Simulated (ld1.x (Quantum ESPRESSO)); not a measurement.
**Pd: ultrasoft pseudisation with PBE, scalar-relativistic reference atom.**

ld1.x (Quantum ESPRESSO) 7.5 input, shortened:

```
&input
   title='Pd', zed=46., rel=1, dft='PBE', iswitch=3,
   config='[Kr] 4d10 5s0 5p0'
 /
 &inputp
   pseudotype=3, tm=.true., lloc=-2, rcloc=1.50,
   nlcc=.true., rcore=1.65,
   which_augfun='PSQ', rmatch_augfun_nc=.true.
 /
6
4S  1  0   2.00   0.00  1.35  1.80  0.0
5S  2  0   0.00   0.00  1.35  1.80  0.0
4P  2  1   6.00   0.00  1.40  1.65  0.0
5P  3  1   0.00   0.00  1.40  1.65  0.0
4D  3  2  10.00   0.00  1.85  2.00  0.0
4D  3  2   0.00   0.35  1.85  2.00  0.0
 &test
   configts(1)='4s2 4p6 4d10 5s0 5p0'
 /
```

**Question.** Is the overlap operator S = 1 + Σ q|β⟩⟨β| positive definite (Bessel basis up to 400 Ry)?

**Answer.** No: its lowest eigenvalue is -0.329, in the s channel, so the generalised eigenproblem breaks down once the basis is large enough.

**Question.** Tests: 4s2 4p6 4d9 5s0 5p0; 4s2 4p6 4d8 5s0 5p0; 4s2 4p6 4d7 5s0 5p0; 4s2 4p6 4d8 5s1 5p0; 4s2 4p6 4d9.5 5s0 5p0; 4s2 4p6 4d9 5s1 5p0; 4s2 4p5 4d10 5s0 5p0. Which has the largest error in its energy relative to the reference configuration, and how large is it?

**Answer.** 4s2 4p6 4d7 5s0 5p0, with +114 meV (all-electron minus pseudo) on +64.29 eV.

The ghost test of this file was not conclusive. Its overlap operator is not positive definite in a basis up to 400 Ry (lowest eigenvalue s -0.33), so the file is unfit for use: the generalised eigenproblem breaks down once the basis is large enough, and its test numbers describe a broken file.

The calculation behind this needed 7.1 s of wall time on one thread (processor not recorded).
